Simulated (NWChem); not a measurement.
```json
[
 {"": "A", "SMILES": "O[SiH](O)[SiH2]F", "formula": "Si2H5O2F", "geometry optimised at": "PBE0/def2-SVP"},
 {"": "B", "SMILES": "[SiH3]C=C=CCl", "formula": "C3H5ClSi", "geometry optimised at": "PBE0/def2-SVP"},
 {"": "C", "SMILES": "[F][Ti]([F])([F])[SH]", "formula": "TiHSF3", "geometry optimised at": "PBE0/def2-SVP"},
 {"": "D", "SMILES": "BrC(Br)(Br)Br", "formula": "CBr4", "geometry optimised at": "PBE0/def2-SVP"}
]
```

Rank by dipole moment, lowest first, as NWChem gives it at B3LYP/3-21G. Flexible species stand in one conformer each, which need not be the lowest.

D (0.00 D), C (1.36 D), B (1.86 D), A (3.66 D)
